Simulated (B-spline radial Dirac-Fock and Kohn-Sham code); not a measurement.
Compton profile of Rf

System: the free rutherfordium atom, configuration [Rn] 5f14 6d1 7s2 7p1 (not the ground configuration).

Input of the calculation (task.json; shells as n, l, electrons):

```json
{"items": [{
  "Z": 104,
  "q": 0,
  "cfg": [[1, 0, 2], [2, 0, 2], [2, 1, 6], [3, 0, 2], [3, 1, 6], [3, 2, 10], [4, 0, 2], [4, 1, 6], [4, 2, 10], [4, 3, 14], [5, 0, 2], [5, 1, 6], [5, 2, 10], [5, 3, 14], [6, 0, 2], [6, 1, 6], [6, 2, 1], [7, 0, 2], [7, 1, 1]],
  "A": 267,
  "rrms": 5.9532,
  "do": ["scatter"],
  "s": [0.0, 0.05, 0.1, 0.15, 0.2, 0.25, 0.3, 0.35, 0.4, 0.45, 0.5, 0.6, 0.7, 0.8, 0.9, 1.0, 1.1, 1.2, 1.4, 1.6, 1.8, 2.0, 2.5, 3.0, 3.5, 4.0, 5.0, 6.0],
  "pz": [0, 0.1, 0.2, 0.3, 0.4, 0.5, 0.6, 0.8, 1.0, 1.2, 1.4, 1.6, 1.8, 2.0, 2.5, 3.0, 4.0, 5.0, 7.0, 10.0, 15.0, 20.0, 30.0, 40.0, 60.0, 100.0],
  "hv_scatter": [1000, 2000, 10000, 17479.3, 30000, 50000, 200000, 1000000]
}]}
```

Command: `python xray_run.py task.json out`

Calculated with a radial B-spline solver, using the impulse approximation on configuration-average Dirac-Fock orbitals. pz is in atomic units of momentum; subshell profiles are per electron, for a selection of subshells; open shells are spread over both j values by their weights.

| pz | J total | J 3d5/2 | J 6d5/2 | J 7p3/2 |
| --- | --- | --- | --- | --- |
| 0 | 13.72 | 0.0217 | 0.455 | 1.36 |
| 0.1 | 13.46 | 0.0217 | 0.455 | 1.35 |
| 0.2 | 12.69 | 0.0217 | 0.454 | 1.17 |
| 0.3 | 11.64 | 0.0217 | 0.452 | 0.810 |
| 0.4 | 10.67 | 0.0217 | 0.443 | 0.450 |
| 0.5 | 9.940 | 0.0217 | 0.423 | 0.212 |
| 0.6 | 9.449 | 0.0217 | 0.393 | 0.0906 |
| 0.8 | 8.811 | 0.0217 | 0.311 | 0.0227 |
| 1 | 8.264 | 0.0217 | 0.224 | 0.0182 |
| 1.2 | 7.709 | 0.0217 | 0.150 | 0.0171 |
| 1.4 | 7.186 | 0.0217 | 0.0951 | 0.0134 |
| 1.6 | 6.734 | 0.0217 | 0.0580 | 0.00913 |
| 1.8 | 6.359 | 0.0217 | 0.0344 | 0.00567 |
| 2 | 6.047 | 0.0217 | 0.0201 | 0.00335 |
| 2.5 | 5.412 | 0.0217 | 0.00627 | 0.00110 |
| 3 | 4.817 | 0.0217 | 0.00411 | 0.000865 |
| 4 | 3.643 | 0.0217 | 0.00372 | 0.000678 |
| 5 | 2.752 | 0.0217 | 0.00224 | 0.000294 |
| 7 | 1.880 | 0.0215 | 0.000460 | 8.92e-05 |
| 10 | 1.260 | 0.0208 | 0.000296 | 5.47e-05 |
| 15 | 0.6557 | 0.0174 | 7.74e-05 | 1.01e-05 |
| 20 | 0.3805 | 0.0122 | 2.51e-05 | 8.01e-06 |
| 30 | 0.1574 | 0.00430 | 1.79e-05 | 1.09e-06 |
| 40 | 0.07780 | 0.00128 | 6.43e-06 | < 1e-6 |
| 60 | 0.02627 | 0.000122 | < 1e-6 | < 1e-6 |
| 100 | 0.006679 | 2.90e-06 | < 1e-6 | < 1e-6 |

J(0) = 13.72. The 7s1/2 subshell gives the largest part, 21 %.

Mean momentum ⟨p⟩ by subshell (a.u.): 1s1/2 145, 2s1/2 51.2, 2p1/2 65.6, 2p3/2 47.8, 3s1/2 24.6, 3p1/2 29.2, 3p3/2 23.9, 3d3/2 28.7, 3d5/2 27.3, 4s1/2 13.2, 4p1/2 14.9, 4p3/2 12.8, 4d3/2 14.5, 4d5/2 13.9, 4f5/2 15.5, 4f7/2 15.2, 5s1/2 6.94, 5p1/2 7.51, 5p3/2 6.46, 5d3/2 6.70, 5d5/2 6.41, 5f5/2 5.60, 5f7/2 5.43, 6s1/2 2.97, 6p1/2 3.03, 6p3/2 2.37, 6d3/2 1.67, 6d5/2 1.56, 7s1/2 0.788, 7p1/2 0.667, 7p3/2 0.541.
